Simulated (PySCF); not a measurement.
**Telling isomers of C₁₁H₇F apart by NMR**

Gas phase, fast rotation and ring inversion assumed for equivalent nuclei, relativity neglected, one computed conformer. PBE0/pcSseg-1 with gauge-including orbitals; geometry from GFN2-xTB; PySCF 2.14.

δ = σ(ref) − σ, references computed at the same level: 1H and 13C vs TMS. Splittings of carbon signals by F and P are missing where no couplings were computed. Where no couplings were computed, multiplicities follow the n + 1 count of equivalent neighbours, and m marks all less simple cases (inequivalent or close neighbours, rings, F or P nearby). Shifts are as computed. Against solution values, carbons near 30 ppm lie about +3 ppm off and those near 130 ppm about +5 ppm. Of 1211 compounds with measured shifts, 218 miss one by over three times the rms of a fit or turn the order of signals round; such compounds aren't used in these exercises.

(1) Tabulate the signals of `C#CCC#Cc1cccc(F)c1`, `C#C[C@H]1C=Cc2ccc(F)cc21`, `C#Cc1ccc(F)cc1C1=CC1`, `C#CC1=CC(=C)C(F)=C1C#CC` and their relative energies.

(2) What is the quickest way to tell C#C[C@H]1C=Cc2ccc(F)cc21 from C#Cc1ccc(F)cc1C1=CC1?

(3) What is the quickest way to tell C#C[C@H]1C=Cc2ccc(F)cc21 from C#CC1=CC(=C)C(F)=C1C#CC?

(4) What is the quickest way to tell C#CCC#Cc1cccc(F)c1 from C#C[C@H]1C=Cc2ccc(F)cc21?

Answers

(1) 
```tsv
SMILES	carbon types	δC	δH	E rel. (kcal/mol)
C#CCC#Cc1cccc(F)c1	5×C 5×CH 1×CH2	172.7, 135.5, 133.6, 130.0, 125.7, 121.1, 95.1, 88.1, 82.6, 76.1, 12.6	7.59 (m, 1H), 7.58 (m, 1H), 7.42 (m, 1H), 7.28 (m, 1H), 3.60 (d, 2H), 1.56 (t, 1H)	33.8
C#C[C@H]1C=Cc2ccc(F)cc21	4×C 7×CH	172.0, 153.7, 145.4, 143.9, 139.9, 127.3, 120.3, 118.4, 83.8, 77.0, 43.4	7.65 (m, 1H), 7.63 (m, 1H), 7.36 (m, 1H), 7.05 (d, 1H), 6.59 (m, 1H), 4.31 (m, 1H), 1.57 (d, 1H)	0.0
C#Cc1ccc(F)cc1C1=CC1	5×C 5×CH 1×CH2	173.2, 142.3, 138.0, 124.2, 123.5, 123.2, 121.5, 121.1, 93.8, 87.2, 7.9	7.94 (m, 1H), 7.68 (t, 1H), 7.48 (m, 1H), 7.32 (m, 1H), 3.14 (s, 1H), 1.41 (m, 2H)	43.3
C#CC1=CC(=C)C(F)=C1C#CC	7×C 2×CH 1×CH2 1×CH3	169.8, 150.5, 132.8, 131.6, 128.1, 113.1, 109.4, 97.6, 83.6, 77.1, 6.5	6.42 (m, 1H), 6.17 (m, 1H), 6.11 (m, 1H), 3.21 (s, 1H), 2.37 (s, 3H)	61.2
```

Energies are electronic energies at PBE0/pcSseg-1 on these geometries, without zero-point or thermal terms, each for the one conformer computed, which needn't be the lowest.

(2) Both give the same number of carbon signals, but DEPT or the intensities differ. The first has an sp3 CH on an aromatic ring at 43.4 ppm, the second a three-membered-ring carbon (CH2) at 7.9 ppm. Their most deshielded carbons lie at 172.0 and 173.2 ppm.

(3) Both give the same number of carbon signals, but DEPT or the intensities differ. The first has an sp3 CH on an aromatic ring at 43.4 ppm, the second a terminal =CH2 carbon at 131.6 ppm. Their most deshielded carbons lie at 172.0 and 169.8 ppm. In the proton spectra the most deshielded non-exchanging signals are 7.65 (m, 1H) and 6.42 (m, 1H).

(4) Both give the same number of carbon signals, but DEPT or the intensities differ. The first has a propargylic sp3 CH2 at 12.6 ppm, the second an sp3 CH on an aromatic ring at 43.4 ppm. Their most deshielded carbons lie at 172.7 and 172.0 ppm.

Run times: 4 timed runs behind this (PBE0/pcSseg-1 NMR shielding; inputs of 19 atoms) took 58 to 82 s of wall time each, on one thread of Arm Neoverse V1. The hosts were shared, so the times are rough.
